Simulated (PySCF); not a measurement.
Isomers of C3H13ClSi4.

All values: PBE0/pcSseg-1 (PySCF) at GFN2-xTB geometries, gas phase, one conformer each.

Question: Rank by LUMO energy, highest first.
A. `[CH2:1]=[CH:2][SiH2:3][Si@H:4]([CH2:5][Cl:6])[SiH2:7][SiH3:8]` with C1–C2–Si3–Si4 11°, C2–Si3–Si4–C5 173°, Si3–Si4–C5–Cl6 179°, Si3–Si4–Si7–Si8 99°
B. `[SiH3:1][SiH:2]([SiH3:3])[SiH2:4][C@@H:5]1[CH2:6][C@@H:7]1[Cl:8]` with Si1–Si2–Si4–C5 173°, Si2–Si4–C5–C6 144°
C. `[CH3:1][CH:2]([CH3:3])[Si:4]1([Cl:5])[SiH2:6][SiH2:7][SiH2:8]1` with C1–C2–Si4–Cl5 63°
D. `[CH2:1]=[CH:2][CH2:3][SiH2:4][Si:5]([SiH3:6])([SiH3:7])[Cl:8]` with C1–C2–C3–Si4 -106°, C2–C3–Si4–Si5 66°, C3–Si4–Si5–Si6 174°
E. `[CH2:1]=[CH:2][CH2:3][Si@H:4]([Cl:5])[SiH:6]([SiH3:7])[SiH3:8]` with C1–C2–C3–Si4 102°, C2–C3–Si4–Cl5 66°, C3–Si4–Si6–Si7 -52°
F. `[SiH3:1][Si@@H:2]([SiH2:3][SiH2:4][Cl:5])[CH:6]1[CH2:7][CH2:8]1` with Si1–Si2–Si3–Si4 87°, Si2–Si3–Si4–Cl5 -42°, Si1–Si2–C6–C7 89°

Answer: B (-0.35 eV), E (-0.77 eV), F (-0.98 eV), A (-1.12 eV), D (-1.24 eV), C (-1.83 eV).

Question: Rank by HOMO energy, highest first.
A. `[CH2:1]=[C:2]([CH3:3])[Si:4]([SiH3:5])([SiH3:6])[SiH2:7][Cl:8]` with C1–C2–Si4–Si5 119°, C2–Si4–Si7–Cl8 180°
B. `[CH2:1]=[CH:2][CH2:3][SiH2:4][Si:5]([SiH3:6])([SiH3:7])[Cl:8]` with C1–C2–C3–Si4 -106°, C2–C3–Si4–Si5 66°, C3–Si4–Si5–Si6 174°
C. `[CH3:1][C@@H:2]([Cl:3])[CH2:4][SiH:5]1[SiH2:6][SiH2:7][SiH2:8]1` with C1–C2–C4–Si5 -174°, C2–C4–Si5–Si6 -25°
D. `[CH3:1][C@@H:2]1[SiH2:3][SiH2:4][Si@H:5]([CH2:6][Cl:7])[SiH2:8]1` with Si4–Si5–C6–Cl7 -55°, C1–C2–Si3–Si4 -80°, C2–Si3–Si4–Si5 -27°, Si3–Si4–Si5–C6 127°, Si4–Si5–Si8–C2 15°
E. `[CH2:1]=[CH:2][SiH2:3][Si@H:4]([CH2:5][Cl:6])[SiH2:7][SiH3:8]` with C1–C2–Si3–Si4 11°, C2–Si3–Si4–C5 173°, Si3–Si4–C5–Cl6 179°, Si3–Si4–Si7–Si8 99°

Answer: B (-7.12 eV), C (-7.44 eV), A (-7.59 eV), D (-7.77 eV), E (-7.91 eV).

Question: Rank by dipole moment, lowest first.
A. `[CH2:1]=[CH:2][SiH2:3][Si@H:4]([CH2:5][Cl:6])[SiH2:7][SiH3:8]` with C1–C2–Si3–Si4 11°, C2–Si3–Si4–C5 173°, Si3–Si4–C5–Cl6 179°, Si3–Si4–Si7–Si8 99°
B. `[SiH3:1][SiH:2]([SiH3:3])[SiH2:4][C@@H:5]1[CH2:6][C@@H:7]1[Cl:8]` with Si1–Si2–Si4–C5 173°, Si2–Si4–C5–C6 144°
C. `[CH3:1][C@@H:2]1[SiH2:3][SiH2:4][Si@@H:5]([CH2:6][Cl:7])[SiH2:8]1` with Si4–Si5–C6–Cl7 56°, C1–C2–Si3–Si4 -166°, C2–Si3–Si4–Si5 19°, Si3–Si4–Si5–C6 -113°, Si4–Si5–Si8–C2 -21°
D. `[CH2:1]=[C:2]([CH3:3])[Si:4]([SiH3:5])([SiH3:6])[SiH2:7][Cl:8]` with C1–C2–Si4–Si5 119°, C2–Si4–Si7–Cl8 180°
E. `[CH2:1]=[CH:2][CH2:3][SiH2:4][Si:5]([SiH3:6])([SiH3:7])[Cl:8]` with C1–C2–C3–Si4 -106°, C2–C3–Si4–Si5 66°, C3–Si4–Si5–Si6 174°
F. `[CH2:1]=[CH:2][CH2:3][Si@H:4]([Cl:5])[SiH:6]([SiH3:7])[SiH3:8]` with C1–C2–C3–Si4 102°, C2–C3–Si4–Cl5 66°, C3–Si4–Si6–Si7 -52°

Answer: C (1.13 D), F (1.40 D), E (1.58 D), A (1.79 D), B (2.18 D), D (2.57 D).

All values together:

```json
{"SMILES": "CC(C)[Si]1(Cl)[SiH2][SiH2][SiH2]1", "μ (D)": "1.80", "HOMO (eV)": "-7.43", "LUMO (eV)": "-1.83", "lowest IAO charge (e)": "-0.413 (C)", "highest IAO charge (e)": "+0.519 (Si)", "lowest Hirshfeld charge (e)": "-0.136 (Cl)", "highest Hirshfeld charge (e)": "+0.218 (Si)"}
{"SMILES": "C[C@@H]1[SiH2][SiH2][Si@H](CCl)[SiH2]1", "μ (D)": "1.06", "HOMO (eV)": "-7.77", "LUMO (eV)": "-1.13", "lowest IAO charge (e)": "-0.610 (C)", "highest IAO charge (e)": "+0.449 (Si)", "lowest Hirshfeld charge (e)": "-0.188 (C)", "highest Hirshfeld charge (e)": "+0.235 (Si)"}
{"SMILES": "C=C[SiH2][Si@](C)([SiH3])[SiH2]Cl", "μ (D)": "1.76", "HOMO (eV)": "-7.61", "LUMO (eV)": "-0.91", "lowest IAO charge (e)": "-0.675 (C)", "highest IAO charge (e)": "+0.523 (Si)", "lowest Hirshfeld charge (e)": "-0.211 (C)", "highest Hirshfeld charge (e)": "+0.246 (Si)"}
{"SMILES": "C=C[SiH2][Si@H](CCl)[SiH2][SiH3]", "μ (D)": "1.79", "HOMO (eV)": "-7.91", "LUMO (eV)": "-1.12", "lowest IAO charge (e)": "-0.498 (C)", "highest IAO charge (e)": "+0.457 (Si)", "lowest Hirshfeld charge (e)": "-0.136 (C)", "highest Hirshfeld charge (e)": "+0.240 (Si)"}
{"SMILES": "C=CC[Si@H](Cl)[SiH]([SiH3])[SiH3]", "μ (D)": "1.40", "HOMO (eV)": "-7.33", "LUMO (eV)": "-0.77", "lowest IAO charge (e)": "-0.532 (C)", "highest IAO charge (e)": "+0.685 (Si)", "lowest Hirshfeld charge (e)": "-0.156 (C)", "highest Hirshfeld charge (e)": "+0.280 (Si)"}
{"SMILES": "ClCCC1[SiH2][SiH2][SiH2][SiH2]1", "μ (D)": "1.49", "HOMO (eV)": "-7.94", "LUMO (eV)": "-1.06", "lowest IAO charge (e)": "-0.620 (C)", "highest IAO charge (e)": "+0.445 (Si)", "lowest Hirshfeld charge (e)": "-0.197 (C)", "highest Hirshfeld charge (e)": "+0.236 (Si)"}
{"SMILES": "[SiH3][Si@@H]([SiH2][SiH2]Cl)C1CC1", "μ (D)": "1.75", "HOMO (eV)": "-7.87", "LUMO (eV)": "-0.98", "lowest IAO charge (e)": "-0.399 (C)", "highest IAO charge (e)": "+0.526 (Si)", "lowest Hirshfeld charge (e)": "-0.136 (C)", "highest Hirshfeld charge (e)": "+0.260 (Si)"}
{"SMILES": "C=C(C)[Si]([SiH3])([SiH3])[SiH2]Cl", "μ (D)": "2.57", "HOMO (eV)": "-7.59", "LUMO (eV)": "-1.04", "lowest IAO charge (e)": "-0.414 (C)", "highest IAO charge (e)": "+0.519 (Si)", "lowest Hirshfeld charge (e)": "-0.137 (Cl)", "highest Hirshfeld charge (e)": "+0.250 (Si)"}
{"SMILES": "[SiH3][SiH]([SiH3])[SiH2][C@@H]1C[C@@H]1Cl", "μ (D)": "2.18", "HOMO (eV)": "-7.89", "LUMO (eV)": "-0.35", "lowest IAO charge (e)": "-0.405 (C)", "highest IAO charge (e)": "+0.481 (Si)", "lowest Hirshfeld charge (e)": "-0.134 (C)", "highest Hirshfeld charge (e)": "+0.231 (Si)"}
{"SMILES": "C[C@@H]1[SiH2][SiH2][Si@@H](CCl)[SiH2]1", "μ (D)": "1.13", "HOMO (eV)": "-7.79", "LUMO (eV)": "-1.09", "lowest IAO charge (e)": "-0.610 (C)", "highest IAO charge (e)": "+0.451 (Si)", "lowest Hirshfeld charge (e)": "-0.189 (C)", "highest Hirshfeld charge (e)": "+0.235 (Si)"}
{"SMILES": "C=CC[SiH2][Si]([SiH3])([SiH3])Cl", "μ (D)": "1.58", "HOMO (eV)": "-7.12", "LUMO (eV)": "-1.24", "lowest IAO charge (e)": "-0.516 (C)", "highest IAO charge (e)": "+0.475 (Si)", "lowest Hirshfeld charge (e)": "-0.151 (C)", "highest Hirshfeld charge (e)": "+0.244 (Si)"}
{"SMILES": "C[C@@H](Cl)C[SiH]1[SiH2][SiH2][SiH2]1", "μ (D)": "2.58", "HOMO (eV)": "-7.44", "LUMO (eV)": "-1.25", "lowest IAO charge (e)": "-0.509 (C)", "highest IAO charge (e)": "+0.316 (Si)", "lowest Hirshfeld charge (e)": "-0.163 (C)", "highest Hirshfeld charge (e)": "+0.168 (Si)"}
```

Conformers: `[CH3:1][CH:2]([CH3:3])[Si:4]1([Cl:5])[SiH2:6][SiH2:7][SiH2:8]1` with C1–C2–Si4–Cl5 63°; `[CH3:1][C@@H:2]1[SiH2:3][SiH2:4][Si@H:5]([CH2:6][Cl:7])[SiH2:8]1` with Si4–Si5–C6–Cl7 -55°, C1–C2–Si3–Si4 -80°, C2–Si3–Si4–Si5 -27°, Si3–Si4–Si5–C6 127°, Si4–Si5–Si8–C2 15°; `[CH2:1]=[CH:2][SiH2:3][Si@:4]([CH3:5])([SiH3:6])[SiH2:7][Cl:8]` with C1–C2–Si3–Si4 -96°, C2–Si3–Si4–C5 -156°, Si3–Si4–Si7–Cl8 175°; `[CH2:1]=[CH:2][SiH2:3][Si@H:4]([CH2:5][Cl:6])[SiH2:7][SiH3:8]` with C1–C2–Si3–Si4 11°, C2–Si3–Si4–C5 173°, Si3–Si4–C5–Cl6 179°, Si3–Si4–Si7–Si8 99°; `[CH2:1]=[CH:2][CH2:3][Si@H:4]([Cl:5])[SiH:6]([SiH3:7])[SiH3:8]` with C1–C2–C3–Si4 102°, C2–C3–Si4–Cl5 66°, C3–Si4–Si6–Si7 -52°; `[Cl:1][CH2:2][CH2:3][CH:4]1[SiH2:5][SiH2:6][SiH2:7][SiH2:8]1` with Cl1–C2–C3–C4 61°, C2–C3–C4–Si5 61°, C3–C4–Si5–Si6 164°, C4–Si5–Si6–Si7 -17°, Si5–Si6–Si7–Si8 -2°, Si6–Si7–Si8–C4 22°; `[SiH3:1][Si@@H:2]([SiH2:3][SiH2:4][Cl:5])[CH:6]1[CH2:7][CH2:8]1` with Si1–Si2–Si3–Si4 87°, Si2–Si3–Si4–Cl5 -42°, Si1–Si2–C6–C7 89°; `[CH2:1]=[C:2]([CH3:3])[Si:4]([SiH3:5])([SiH3:6])[SiH2:7][Cl:8]` with C1–C2–Si4–Si5 119°, C2–Si4–Si7–Cl8 180°; `[SiH3:1][SiH:2]([SiH3:3])[SiH2:4][C@@H:5]1[CH2:6][C@@H:7]1[Cl:8]` with Si1–Si2–Si4–C5 173°, Si2–Si4–C5–C6 144°; `[CH3:1][C@@H:2]1[SiH2:3][SiH2:4][Si@@H:5]([CH2:6][Cl:7])[SiH2:8]1` with Si4–Si5–C6–Cl7 56°, C1–C2–Si3–Si4 -166°, C2–Si3–Si4–Si5 19°, Si3–Si4–Si5–C6 -113°, Si4–Si5–Si8–C2 -21°; `[CH2:1]=[CH:2][CH2:3][SiH2:4][Si:5]([SiH3:6])([SiH3:7])[Cl:8]` with C1–C2–C3–Si4 -106°, C2–C3–Si4–Si5 66°, C3–Si4–Si5–Si6 174°; `[CH3:1][C@@H:2]([Cl:3])[CH2:4][SiH:5]1[SiH2:6][SiH2:7][SiH2:8]1` with C1–C2–C4–Si5 -174°, C2–C4–Si5–Si6 -25°.

Cost: 12 timed runs behind this (PBE0/pcSseg-1 NMR shielding; inputs of 21 atoms) took 38 s to 2.1 min of wall time each (median 40 s), on one thread of various Arm Neoverse and Intel Xeon processors. The hosts were shared with other jobs, which can slow a run.
